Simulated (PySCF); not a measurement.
Several orderings of computed values.

Species are written as SMILES; each is one conformer at its optimised geometry, gas phase, non-relativistic unless stated; the electronic structure was computed with PySCF and density fitting.

The conformers computed, where there is a choice (atom-mapped SMILES and torsion angles):
- `[CH2:1]=[CH:2][CH2:3][CH2:4][Si+:5]([CH3:6])[CH3:7]`: C1–C2–C3–C4 95°, C2–C3–C4–Si5 -36°, C3–C4–Si5–C6 -82°
- `[CH3:1][O:2][CH2:3][O:4][C:5]([CH3:6])=[O:7]`: C1–O2–C3–O4 -69°, O2–C3–O4–C5 -178°, C3–O4–C5–C6 179°
- `[CH2:1]=[C:2]1[CH2:3][C@:4]([F:5])([O:6][CH3:7])[C:8]1=[CH2:9]`: C3–C4–O6–C7 68°
- `[NH2:1][Si@@H:2]([SiH3:3])[CH2:4][SiH3:5]`: N1–Si2–C4–Si5 -49°, H–N1–Si2–Si3 -167°, H–N1–Si2–Si3 53°
- `[CH2:1]=[C:2]([F:3])[CH2:4][C:5](=[CH2:6])[S:7][CH3:8]`: C1–C2–C4–C5 -98°, C2–C4–C5–C6 -91°, C4–C5–S7–C8 -173°
- `[O:1]=[C:2]1[CH2:3][C@@H:4]([O:5][CH:6]([F:7])[F:8])[O:9]1`: C3–C4–O5–C6 168°, C4–O5–C6–F7 70°
- `[cH:1]1[cH:2][cH:3][n:4](-[c:5]2[n:6][cH:7][n:8][o:9]2)[cH:10]1`: C3–N4–C5–N6 0°
- `[CH2:1]=[CH:2][C@H:3]([F:4])[CH2:5][C:6]([CH3:7])=[S:8]`: C1–C2–C3–F4 5°, C2–C3–C5–C6 53°, C3–C5–C6–C7 84°

The conformers of `O=C1OCCC(F)(F)O1` aren't listed.

(1) Rank by HOMO energy, highest first (PBE0/def2-SVPD at GFN2-xTB geometries).
A. `O1C(=O)C[C@H]1OC(F)F`
B. `COCOC(C)=O`
C. `N[Si@@H]([SiH3])C[SiH3]`
D. `C=CCC[Si+](C)C`
E. `C=C1C[C@](F)(OC)C1=C`
F. `O=C1OC(F)(CCO1)F`
G. `C(F)(CC(=C)SC)=C`

(2) Give the two extremes of that set in hartree.

(3) Rank by electronic spatial extent ⟨r²⟩ about the centre of nuclear charge, lowest first (PBE0/def2-SVPD at GFN2-xTB geometries).
A. `C=C[C@H](F)CC(C)=S`
B. `COCOC(C)=O`
C. `C=C1C[C@](F)(OC)C1=C`
D. `C=C(F)CC(=C)SC`
E. `C=CCC[Si+](C)C`
F. `c1ccn(-c2ncno2)c1`

(4) By how much do the two ends of that ranking differ?

(5) Rank by lowest singlet excitation, lowest first (TDDFT PBE0/def2-SVPD at GFN2-xTB geometries).
A. `C=C(F)CC(=C)SC`
B. `O=C1OCCC(F)(F)O1`
C. `O(COC)C(=O)C`
D. `C=C[C@H](F)CC(C)=S`
E. `c1ccn(-c2ncno2)c1`

(6) By how much do the two ends of that ranking differ?

(7) Rank by HOMO–LUMO gap, lowest first (PBE0/def2-SVPD at GFN2-xTB geometries).
A. `O=C1C[C@@H](OC(F)F)O1`
B. `c1ccn(-c2ncno2)c1`
C. `N[Si@@H]([SiH3])C[SiH3]`
D. `C=C[C@H](F)CC(C)=S`

(8) Give the two extremes of that set in kcal/mol.

(9) Rank by static isotropic polarisability, lowest first (PBE0/def2-SVPD at GFN2-xTB geometries).
A. `C1(F)(CCOC(=O)O1)F`
B. `C(=C)(CC(SC)=C)F`
C. `COCOC(C)=O`
D. `C=C1C[C@](F)(OC)C1=C`

(10) Rank by lowest triplet excitation (Tamm–Dancoff), lowest first (TDA PBE0/def2-SVPD at GFN2-xTB geometries).
A. `C=C(F)CC(=C)SC`
B. `C=C1C[C@](F)(OC)C1=C`
C. `c1ccn(-c2ncno2)c1`
D. `O=C1OCCC(F)(F)O1`

(11) Give the two extremes of that set in kJ/mol.

## Answers

(1) G (-6.33 eV), E (-6.99 eV), C (-7.33 eV), B (-8.01 eV), A (-8.85 eV), F (-9.20 eV), D (-12.63 eV).

(2) `C=CCC[Si+](C)C`: -0.464 Eh; `C=C(F)CC(=C)SC`: -0.232 Eh.

(3) B (963 bohr²), E (1007 bohr²), A (1181 bohr²), C (1196 bohr²), D (1342 bohr²), F (1367 bohr²).

(4) By 404 bohr², between `c1ccn(-c2ncno2)c1` and `COCOC(C)=O`.

(5) D (2.54 eV), E (4.82 eV), A (5.20 eV), C (5.91 eV), B (6.92 eV).

(6) By 4.38 eV, between `O=C1OCCC(F)(F)O1` and `C=C[C@H](F)CC(C)=S`.

(7) D (4.30 eV), B (5.68 eV), C (7.17 eV), A (8.35 eV).

(8) `C=C[C@H](F)CC(C)=S`: 99 kcal/mol; `O=C1C[C@@H](OC(F)F)O1`: 193 kcal/mol.

(9) A (57.1 au), C (61.7 au), D (89.9 au), B (94.4 au).

(10) B (2.87 eV), C (3.56 eV), A (3.84 eV), D (6.40 eV).

(11) `C=C1C[C@](F)(OC)C1=C`: 277 kJ/mol; `O=C1OCCC(F)(F)O1`: 618 kJ/mol.

Timing: 9 timed runs behind this (TDDFT PBE0/def2-SVPD; inputs of 13 to 20 atoms) needed 21 to 96 s of wall time each (median 50 s), on one thread of various AMD EPYC, Arm Neoverse and Intel Xeon processors (where recorded). Some hosts were shared with other jobs.
